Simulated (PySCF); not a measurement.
Bond energies at HF/def2-SVP beside a composite method

PySCF, lowest determinants of a PBE0 search. The composite is CCSD(T) extrapolated to the basis-set limit from two correlation-consistent sets, with core-valence (CV) and scalar-relativistic (SR) terms as its label shows; it has no spin–orbit coupling and nothing beyond (T).

```tsv
species	state (unpaired electrons)	De HF (eV)	De composite (eV)	composite	dissociates to
InI	singlet (closed shell)	2.60	3.61	CCSD(T)/CBS(DT)	In + I
AtCl	singlet (closed shell)	0.59	2.36	CCSD(T)/CBS(TQ)+CV	At + Cl
SnH	doublet (π ↑)	1.68	2.71	CCSD(T)/CBS(DT)	Sn + H
SbF	triplet (π ↑↑)	1.84	4.12	CCSD(T)/CBS(DT)	Sb + F
AtN	triplet (π ↑↑)	-0.83	1.65	CCSD(T)/CBS(TQ)+CV	At + N
SrH	doublet (σ ↑)	1.36	1.74	CCSD(T)/CBS(DT)	Sr + H
IF	singlet (closed shell)	0.50	2.98	CCSD(T)/CBS(TQ)+CV	I + F
CdI	doublet (σ ↑)	1.04	1.13	CCSD(T)/CBS(DT)	Cd + I
```

Question: Does HF bind more or less than the composite, by how much on average, and where is the difference largest?

Answer: HF/def2-SVP binds less on average, method and basis taken together: the mean signed difference is -1.44 eV and the mean absolute one 1.44 eV; it is largest for AtN (-2.48 eV).

The molecules are drawn from runs that passed checks on state, spin purity and fit, so the hardest cases are missing and the errors look smaller than over all diatomics.

Correlated steps freeze the inner cores (4 to 14 orbitals); shallow outer-core shells are correlated. UHF and ROHF references stand side by side, which adds small steps between rows. Spin–orbit coupling is left out, which matters for elements this heavy, above all for dissociation energies. Where the molecule has an RHF reference, its open-shell atoms are computed with UHF. The CCSD T1 diagnostic is raised in AtN, a sign that a single reference may not be enough there. A negative De means that the minimum lies above the separated atoms at that level. States were picked by a PBE0 search and need not be the measured ground states.
